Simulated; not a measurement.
Reactions of `[OH][SbH][SiH2][SeH]`.

Calculated with an electronic-structure code (gas phase, PBE0-D4/def2-TZVP geometries, no zero-point term in ΔE). CCSD(T)/CBS adds triple-zeta CCSD(T) − MP2 to the extrapolated MP2 energy (def2 sets, frozen cores). This one scheme is used for every species. Elements past krypton have def2 core potentials. For Br, Ga, Sb, Se outer-core shells are correlated without core-valence functions, which leaves a few kJ/mol of doubt a bond. Scalar relativity is left out up to krypton. Each species was taken in one conformer, which may not be the lowest. Close contacts that the SMILES don't draw, and that count in the energies: Ga···S 2.62 Å in `S[CH2][GaH2]`; Ga···S 2.61 Å in `S[CH]([GaH2])[SeH]`.

Question: Order these by ΔE at CCSD(T)/CBS, lowest first. (Best estimate.)
A. `[OH][SbH][SiH2][SeH]` + SiH₄ → `[OH][SbH][SiH3]` + `[SiH3][SeH]`
B. `[OH][SbH][SiH2][SeH]` + `NB[SiH2]N` → `N[SiH2][SbH][OH]` + `NB[SiH2][SeH]`
C. `[OH][SbH][SiH2][SeH]` + CH₃OH → `[CH3][SbH][OH]` + `O[SiH2][SeH]`
D. `[OH][SbH][SiH2][SeH]` + `S[CH2][GaH2]` → `S[CH]([GaH2])[SeH]` + `[OH][SbH][SiH3]`
E. `[OH][SbH][SiH2][SeH]` + NH₃ → `N[SiH2][SbH][OH]` + H₂Se
F. `[OH][SbH][SiH2][SeH]` + `NN[SiH3]` → `[SiH3]N[SiH2][SeH]` + `[NH2][SbH][OH]`
G. `[OH][SbH][SiH2][SeH]` + HBr → `[SeH][SiH2]Br` + `[OH][SbH2]`
H. `[OH][SbH][SiH2][SeH]` + `FBr` → `[OH][SbH][Br]` + `F[SiH2][SeH]`

Answer: H (-444.9 kJ/mol), F (-218.5 kJ/mol), C (-146.3 kJ/mol), G (-53.7 kJ/mol), B (-2.1 kJ/mol), A (+12.3 kJ/mol), E (+32.7 kJ/mol), D (+109.2 kJ/mol).

Largest T1 diagnostic: 0.014, for `[NH2][SbH][OH]`.

Wall-clock times of runs on species here (2 to 11 atoms): PBE0-D4/def2-TZVP relaxation (23 runs), 2 to 56 s each; PBE0-D4/def2-TZVP vibrational analysis (20 runs), 3.5 s to 3.4 min each. They ran on 2 to 4 threads of various AMD EPYC and Arm Neoverse processors (where recorded). Some hosts were shared, so the times are rough. The program was a development build.
